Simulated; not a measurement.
Calculated with an electronic-structure code (gas phase, PBE0-D4/def2-TZVP geometries, no zero-point term in ΔE). CCSD(T)/CBS adds triple-zeta CCSD(T) − MP2 to the extrapolated MP2 energy (def2 sets, frozen cores). DFT in def2-TZVPP. B3LYP here is the variant with VWN-RPA as its local correlation; programs differ in this. def2 core potentials past Kr. For Te outer-core shells are correlated without core-valence functions, which leaves a few kJ/mol of doubt a bond. One conformer a species, not always the lowest. Close contacts that the SMILES don't draw, and that count in the energies: Cl···Al 2.55 Å in `[CH3][Al]([CH3])[O]BCl`.

`[CH3][Al]([CH3])[O]BCl` + H₂Te → `ClB[TeH]` + `[CH3][Al]([CH3])[OH]`  (ligand exchange at a B–O bond)

CCSD(T)/CBS gives +1.04 eV.

Question: Another level gave +1.08 eV. Which?
A. HF/def2-TZVPP
B. PBE/def2-TZVPP
C. B2PLYP/def2-TZVPP
D. B3LYP-D4/def2-TZVPP

Answer: D. B3LYP-D4 1.08, HF/def2-TZVPP 1.15, B2PLYP 1.04, PBE 0.96 eV.

Largest T1 diagnostic among the species: 0.014.

In def2-TZVPP, CCSD(T) changes the Hartree–Fock value by −0.08 eV (the triples alone add −0.01 eV) and MP2 changes it by −0.14 eV. From PBE to PBE0 (25 % exact exchange), in def2-TZVPP and without D4, ΔE moves by +0.06 eV.

CCSD(T)/CBS has its own doubt, a few kJ/mol and more with outer-core shells, so smaller differences from it don't rank the levels.

Wall times of runs on species here (3 to 13 atoms): PBE0-D4/def2-TZVPP single point (4 runs), 0.25 to 6.5 s each on 2 threads, plus one NVIDIA H100 GPU for one of the runs; PBE0-D4/def2-TZVP relaxation (4 runs), 1.4 s to 2.2 min each on 2 threads, plus one NVIDIA H100 GPU for one of the runs. They ran on AMD EPYC 7R13 or Arm Neoverse V2 (where recorded). Some hosts and some GPUs were shared with other jobs. The program was a development build.
